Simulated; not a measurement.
BF2H3OSi (`FB(F)O[SiH3]`). The species carries charge 0 and has multiplicity 1.

```xyz
8

F     2.0389    0.7510   -1.6954
B     1.3584    0.2051   -0.7062
F     2.0294   -0.5434    0.1610
O     0.0392    0.4082   -0.5952
Si   -1.1140   -0.1024    0.4851
H    -0.7714    0.3815    1.8440
H    -2.3948    0.4830    0.0337
H    -1.1858   -1.5831    0.4730
```

Task: List the harmonic frequencies (cm⁻¹, unscaled) at PBE0-D4/def2-TZVP. (Best estimate.)

Result: Computed: 35, 101, 103, 405, 492, 680, 701, 733, 751, 952, 955, 969, 1034, 1419, 1498, 2245, 2250, 2269.

Task: Is this a minimum?

Result: Yes, all 18 modes are real.

Task: Give the ideal-gas thermochemistry at 298.15 K and 1 bar (rigid rotor, harmonic oscillator; point group Cs, symmetry number 1).

Result: Zero-point energy 105.2 kJ/mol; H(298) − E = 124.2 kJ/mol; entropy 341.8 J/(mol·K), of which translation 165.8, rotation 110.9, vibration 65.2; G(298) − E = 22.3 kJ/mol. Modes under 100 cm⁻¹ are hindered rotations or soft bends, so the harmonic entropy is rough.

Wall-clock times of runs on this molecule (8 atoms): PBE0-D4/def2-TZVP vibrational analysis, 67 s; PBE0-D4/def2-TZVP relaxation, 98 s. They ran on 2 threads (processor not recorded). The program was a development build.
